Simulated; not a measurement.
Program: an electronic-structure code. Geometries: PBE0-D4/def2-TZVP. ΔE: electronic, gas phase. CCSD(T)/CBS is the MP2 limit (def2-TZVPP, def2-QZVPP) plus CCSD(T) − MP2 in def2-TZVPP, frozen cores. This one scheme is used for every species. Functionals use def2-TZVPP. HSE06 is defined as in plane-wave codes. One conformer a species, not always the lowest.

`BC(F)(F)F` + `FC(F)(F)S` → `FC(F)(F)SC(F)(F)F` + BH₃  (substitution at a C–B bond)

| level | ΔE (eV) |
| --- | --- |
| PBE0-D4 | 0.59 |
| HSE06-D4 | 0.59 |
| CAM-B3LYP | 0.68 |
| HF/CBS(def2) | 0.72 |

(1) What does CCSD(T)/CBS give? (An estimate is asked.)

Largest T1 diagnostic among the species: 0.013.

Answers

(1) The calculation gave: +0.62 eV. The listed levels differ from it by -0.03, -0.03, 0.06, 0.10 eV.

Leaving LDA and LC-ωPBE aside and taking each functional with its dispersion term where it has one, the values, not all of them listed here, spread over 0.12 eV, from revPBE-D4 to B2PLYP. LDA lies −0.05 eV from PBE without D4. The D4 term adds −0.08 eV with B3LYP and −0.04 eV with PBE0; it sums over pairs of atoms, weighted by their polarisabilities, and B3LYP, whose exchange is more repulsive, gets the larger term.

B3LYP here is the variant with VWN-RPA as its local correlation; programs differ in this.

CCSD(T)/CBS has its own doubt, a few kJ/mol and more with outer-core shells, so smaller differences from it don't rank the levels.

Wall-clock times of runs on species here (4 to 9 atoms): revPBE-D4/def2-TZVPP single point (4 runs), 0.5 to 3.2 s each on 2 threads, plus one NVIDIA H100 GPU for one of the runs; PBE0-D4/def2-TZVP vibrational analysis (4 runs), 3.5 s to 2.6 min each on 2 threads, plus one NVIDIA H100 GPU for one of the runs. The processor was AMD EPYC 7R13 (where recorded). Some hosts and some GPUs were shared, so the times are rough. The program was a development build.
